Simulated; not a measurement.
At4+, configuration [Hg] 6p0.75 7s0.25 (fractional occupations, a model configuration).

Method: scalar-relativistic Kohn-Sham, r2SCAN, spin-polarised, spherical densities, finite nucleus; open shells are filled with parallel spins first (spin-orbit coupling, left out, can overturn this in heavy ions); meta-GGA in the generalised Kohn-Sham scheme; Fermi nuclear charge, rms radius 5.5391 fm; computed with a radial shooting solver on a logarithmic mesh with Libxc functionals.

Energy parts (eV):
total: -622026.00
kinetic: 710194.81
electron-nucleus: -1554708.44
Hartree: 233652.78
exchange-correlation: -11165.14

Orbitals (lengths in bohr, moments of r in powers of bohr; <r^-3> diverges for s and p1/2):
orbital  occ.  eigenvalue (eV)      <r>  <r^-3>
1s up       1        -96016.13  0.01529       -
1s down     1        -96016.09  0.01529       -
2s up       1        -17475.35  0.06430       -
2s down     1        -17475.35  0.06430       -
2p up       3        -14871.13  0.05883   34190
2p down     3        -14871.11  0.05883   34190
3s up       1        -4309.675   0.1658       -
3s down     1        -4309.663   0.1658       -
3p up       3        -3567.815   0.1684    8061
3p down     3        -3567.798   0.1684    8061
3d up       5        -2843.068   0.1529   952.0
3d down     5        -2843.052   0.1529   952.0
4s up       1        -1056.023   0.3632       -
4s down     1        -1055.989   0.3632       -
4p up       3        -812.0680   0.3880    2020
4p down     3        -812.0338   0.3880    2020
4d up       5        -538.7032   0.4062   213.6
4d down     5        -538.6639   0.4062   213.6
4f up       7        -240.1986   0.4177   44.93
4f down     7        -240.1545   0.4177   44.94
5s up       1        -233.1142   0.7907       -
5s down     1        -233.0156   0.7909       -
5p up       3        -162.8025   0.8950   406.1
5p down     3        -162.7289   0.8949   405.9
5d up       5         -83.4842    1.108   31.48
5d down     5         -83.3098    1.104   31.64
6s up       1         -59.3974    1.810       -
6s down     1         -58.3967    1.796       -
6p up    0.75         -43.0288    2.164   65.50
6p down     0         -41.6027    2.132   68.46
6d up       0         -25.6721    2.985   4.262
7s up    0.25         -24.8454    3.714       -
6d down     0         -23.1135    2.848   4.924
7p up       0         -19.7102    4.220   19.96

The highest occupied level is 7s up at -24.845 eV. The configuration is held as typed, so some empty levels lie below it. Summed over all electrons, <r^2> = 42.44 bohr^2, which gives a Langevin (diamagnetic) susceptibility term of -33.6 x 10^-6 cm^3/mol. The density falls to 0.001 e/bohr^3 at r = 3.71 bohr.

The calculation behind this took 0.38 s (wall time) on one thread (processor not recorded).
